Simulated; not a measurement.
Species: Cm IV. Configuration: [Rn] 5f7.

All-electron calculation, Dirac Kohn-Sham, Slater X-alpha with alpha = 0.667, spin-unpolarised, spherical densities, point nucleus; open shells fill j = l - 1/2 first. Program: a radial shooting solver on a logarithmic mesh with Libxc functionals.

Energy parts (eV):
part                   energy
total              -852796.31
kinetic            1073914.91
electron-nucleus  -2226888.66
Hartree             313574.23
exchange            -13396.79

Orbitals (lengths in bohr, moments of r in powers of bohr; <r^-3> diverges for s and p1/2):
orbital,occ.,eigenvalue (eV),<r^-3>
1s1/2,2,-128569.7,-
2s1/2,2,-24427.09,-
2p1/2,2,-23583.46,-
2p3/2,4,-18843.82,41270
3s1/2,2,-6267.621,-
3p1/2,2,-5884.946,-
3p3/2,4,-4780.658,10420
3d3/2,4,-4186.215,1865
3d5/2,6,-3967.854,1398
4s1/2,2,-1653.925,-
4p1/2,2,-1479.709,-
4p3/2,4,-1185.373,2816
4d3/2,4,-911.6049,477.3
4d5/2,6,-858.3417,347.6
4f5/2,6,-497.4911,88.17
4f7/2,8,-483.1092,82.03
5s1/2,2,-394.0628,-
5p1/2,2,-324.1765,-
5p3/2,4,-250.4465,701.7
5d3/2,4,-148.7358,100.3
5d5/2,6,-137.7618,71.78
5f5/2,6,-29.5053,9.100
5f7/2,1,-28.0985,8.218
6s1/2,2,-78.1584,-
6p1/2,2,-57.4279,-
6p3/2,4,-45.2618,110.3

The highest occupied level is 5f7/2 at -28.099 eV. The density falls to 0.001 e/bohr^3 at r = 3.47 bohr. Summed over all electrons, <r^2> = 50.52 bohr^2, which gives a Langevin (diamagnetic) susceptibility term of -40 x 10^-6 cm^3/mol.

The calculation behind this took 0.28 s of wall time on one thread (processor not recorded).
